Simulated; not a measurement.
Input (SVWN5/def2-TZVPD):

Input:
```yaml
crystal:
  periodic: [false, false, false]
  atoms:
    - {symbol: Nb, position_ang: [0.09653391, 0.17028251, 0.10471383]}
    - {symbol: O, position_ang: [1.33680250, -0.58549825, -0.83735844]}
    - {symbol: O, position_ang: [-0.73449443, -1.14642288, 1.24369919]}
    - {symbol: O, position_ang: [-1.09704438, 0.85922325, -0.94299911]}
basis:
  gaussian:
    orbitals: def2-TZVPD
hamiltonian:
  xc: {name: SVWN5}
total_charge: 1
magnetization: {spin_polarized: true, initial_magnetization: 2}
```

Output:

```
Functional definition: SVWN5
integrals: 0.07 GiB planned
870 factors; their error is unknown
mean field: 0.64 GiB planned
mean field evaluation 1: about -7599.6841 eV, gradient 1.1e2 eV
mean field evaluation 2: about -7052.6996 eV, gradient 3.0e2 eV
mean field evaluation 4: about -7599.9573 eV, gradient 9.2e1 eV
mean field evaluation 8: about -7637.6456 eV, gradient 1.4e1 eV
mean field evaluation 16: about -7638.5471 eV, gradient 9.8e-2 eV
mean field evaluation 32: about -7599.6841 eV, gradient 1.1e2 eV
mean field evaluation 64: about -7638.4589 eV, gradient 8.1e-1 eV
mean field evaluation 96: about -7638.4761 eV, gradient 2.5e0 eV
mean field evaluation 128: about -7635.5370 eV, gradient 1.3e1 eV
mean field evaluation 160: about -7637.5897 eV, gradient 5.6e0 eV
mean field -7638.54357612 eV, -280.7112988316 hartree, gradient 1.4e-6 eV, S^2 2.026100; 12 other end points of the search recorded, 0 dependent functions left out
reference -7638.54363895 eV, -280.7113011406 hartree; 19, 17 occupied and 141, 143 virtual orbitals, 870 factors
Total energy: -7638.54363895 eV, -280.7113011406 hartree
```

This state (charge 1, triplet) is run at the relaxed geometry of the species with charge 0 and multiplicity 2.
